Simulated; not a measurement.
Reactions of `BC(F)C[SiH3]`.

Program: an electronic-structure code. Geometries: PBE0-D4/def2-TZVP. ΔE: electronic, gas phase. CCSD(T)/CBS adds triple-zeta CCSD(T) − MP2 to the extrapolated MP2 energy (def2 sets, frozen cores). This one scheme is used for every species. Functionals use def2-TZVPP. Each species was taken in one conformer, which may not be the lowest.

| reaction | HF/CBS(def2) (eV) | PBE0-D4 (eV) | r2SCAN-D4 (eV) |
| --- | --- | --- | --- |
| `BC(F)C[SiH3]` + `OCF` → `BOCF` + `FCC[SiH3]` | -1.64 | -1.38 | -1.40 |
| `BC(F)C[SiH3]` → `BC(C)(F)[SiH3]` | 0.19 | -0.04 | -0.05 |
| `BC(F)C[SiH3]` + `CB(C)O` → `CB(C)O[SiH3]` + `BC(C)F` | -1.26 | -0.82 | -0.87 |
| `BC(F)C[SiH3]` → `BC[SiH3]` + `[CH]F` | 2.98 | 3.76 | 3.75 |
| `BC(F)C[SiH3]` → `BC[SiH2]CF` | -0.44 | -0.43 | -0.42 |
| `BC(F)C[SiH3]` + `C=C(O)[SiH3]` → `BOC(=C)[SiH3]` + `FCC[SiH3]` | -1.66 | -1.46 | -1.45 |
| `BC(F)C[SiH3]` + `C[Si](O)(O)O` → `BO[Si](C)(O)O` + `FCC[SiH3]` | -1.68 | -1.41 | -1.41 |
| `BC(F)C[SiH3]` → `B[Si](C)(C)F` | -2.65 | -2.52 | -2.57 |
| `BC(F)C[SiH3]` + `[CH3][AlH][OH]` → `[CH3][AlH][O][SiH3]` + `BC(C)F` | -1.61 | -1.10 | -1.15 |
| `BC(F)C[SiH3]` → `BC(C)F` + `[SiH2]` | 2.03 | 2.49 | 2.60 |

(1) Give the CCSD(T)/CBS values in the same order. (Best estimate.)

Largest T1 diagnostic: 0.018, for `[CH]F`.

## Answers

(1) The calculation gave: -1.44, 0.02, -0.92, 3.53, -0.42, -1.52, -1.45, -2.62, -1.19, 2.37 eV.

Wall-clock times of runs on species here (3 to 14 atoms): PBE0-D4/def2-TZVPP single point (19 runs), 0.25 to 6.5 s each on 2 to 4 threads, plus one NVIDIA H100 GPU for one of the runs; PBE0-D4/def2-TZVP vibrational analysis (16 runs), 0.9 s to 5.7 min each on 2 to 4 threads. They ran on various AMD EPYC and Arm Neoverse processors (where recorded). Some hosts and some GPUs were shared, so the times are rough. The program was a development build.
